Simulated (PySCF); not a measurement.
C2H2F2, SMILES F/C=C/F. Heavy atoms are numbered as in [F:1]/[CH:2]=[CH:3]/[F:4]. Hydrogens are named by the atom that carries them.

Geometry: TPSSh-D3(BJ)/def2-SVP.

These are PySCF with PBE/def2-TZVPD values and carry that method's errors.

Mulliken values depend strongly on the basis, most of all with diffuse functions as here. ESP charges are fitted to the potential on shells at 1.4 to 2.0 van der Waals radii. Atomic charges (e), one atom of each kind:

```tsv
atom	meta-Löwdin	Mulliken	IAO	ESP fit
F1	…	-0.20	-0.25	-0.12
C2 (CH)	…	-0.05	0.08	-0.07
H on C2	…	0.25	0.16	0.19
```

Complete the blanks. (Estimate from the structure and the level; the computed values follow.)


- F1, meta-Löwdin: -0.23
- C2 (CH), meta-Löwdin: 0.10
- H on C2, meta-Löwdin: 0.13
